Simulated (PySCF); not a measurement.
C₃H₉SSi, charge -1, singlet, at a GFN2-xTB geometry (a state made from the parent by changing its charge) (in this run its highest filled SCF level lies above zero, so its values depend strongly on the basis, on diffuse functions most of all). Base run: PySCF with SCAN/3-21G.

The PySCF input:
```python
from pyscf import gto, scf, dft

mol = gto.Mole()
mol.atom = '''
    C    -0.665279    1.391580   -1.267988
    Si   -0.035079   -0.042418   -0.153518
    C     1.438194   -0.769932   -1.151385
    C    -1.401889   -1.382224   -0.333242
    S     0.403258    0.487632    1.764800
    H    -0.888684    1.070315   -2.283944
    H    -1.569740    1.828113   -0.851207
    H     0.077789    2.183302   -1.325810
    H     1.825548   -1.660858   -0.662993
    H     1.165828   -1.040885   -2.170054
    H     2.252854   -0.051777   -1.205239
    H    -1.608149   -1.638924   -1.370955
    H    -2.331421   -1.040098    0.115354
    H    -1.111198   -2.293989    0.182995
'''
mol.basis = '3-21g'
mol.charge = -1
mol.spin = 0
mol.verbose = 3
mol.build()

mf = dft.RKS(mol)
mf.xc = 'scan'
mf.kernel()
```

Variants of this job, named by their change:

```csv
change,ΔE vs base (mEh),grid points,electrons on the grid
base,0.000,168688,58.00000
grids.level = 5,-2.817,427400,58.00000
"grids.atom_grid = (75, 302)",2.663,203416,57.99997
"grids.atom_grid = (99, 590)",1.464,452904,58.00000
grids.level = 0,191.8,12088,58.01806
"grids.atom_grid = (150, 974)",-1.496,1132080,58.00000
grids.level = 2,-13.059,105648,57.99998
grids.radi_method = mura_knowles,-2.109,160400,58.00000
grids.radi_method = delley,-1.653,181096,58.00000
grids.level = 1,-31.750,50520,58.00039
grids.level = 4,0.273,284808,58.00000
```
